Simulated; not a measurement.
The radon ion Rn70+, configuration [Ne] 3s2 3p3 3d1 (not the ground configuration).

Calculated with a radial shooting solver on a logarithmic mesh with Libxc functionals: scalar-relativistic Kohn-Sham, PBE, spin-polarised, spherical densities, finite nucleus; open shells are filled with parallel spins first (spin-orbit coupling, left out, can overturn this in heavy ions); Fermi nuclear charge, rms radius 5.6915 fm.

Energy parts (hartree):
total: -17547.9498
kinetic: 20832.0493
electron-nucleus: -39734.9542
Hartree: 1558.0398
exchange-correlation: -203.0848

Orbitals (lengths in bohr, moments of r in powers of bohr; <r^-3> diverges for s and p1/2; r(max) is where P^2 peaks):
| orbital | occ. | eigenvalue (hartree) | r(max) | <r^4> | <r^-3> |
|---|---|---|---|---|---|
| 1s up | 1 | -3845.681 | 0.009127 | 2.778e-07 | - |
| 1s down | 1 | -3845.172 | 0.009126 | 2.778e-07 | - |
| 2s up | 1 | -874.8617 | 0.05317 | 0.00003752 | - |
| 2s down | 1 | -874.2360 | 0.05317 | 0.00003741 | - |
| 2p up | 3 | -775.9901 | 0.04460 | 0.00003161 | 36630 |
| 2p down | 3 | -775.2598 | 0.04461 | 0.00003151 | 36640 |
| 3s up | 1 | -349.0974 | 0.1445 | 0.001039 | - |
| 3s down | 1 | -347.1532 | 0.1446 | 0.001046 | - |
| 3p up | 3 | -320.4008 | 0.1438 | 0.001096 | 10280 |
| 3p down | 0 | -318.4745 | 0.1439 | 0.001104 | 10260 |
| 3d up | 1 | -298.5443 | 0.1149 | 0.0007355 | 1247 |
| 3d down | 0 | -296.8016 | 0.1146 | 0.0007378 | 1252 |

The highest occupied level is 3d up at -8123.8 eV. The configuration is held as typed, so some empty levels lie below it. The spin density at the nucleus is -260.8 e/bohr^3 (1s -355.6, 2s -107.9, 3s 202.7). Spin moment in Bohr magnetons: 4. The density falls to 0.001 e/bohr^3 at r = 0.48 bohr. The electron density at the nucleus is 4.086e+06 e/bohr^3 (large components only).

The run behind this took 0.19 s on one thread (processor not recorded).
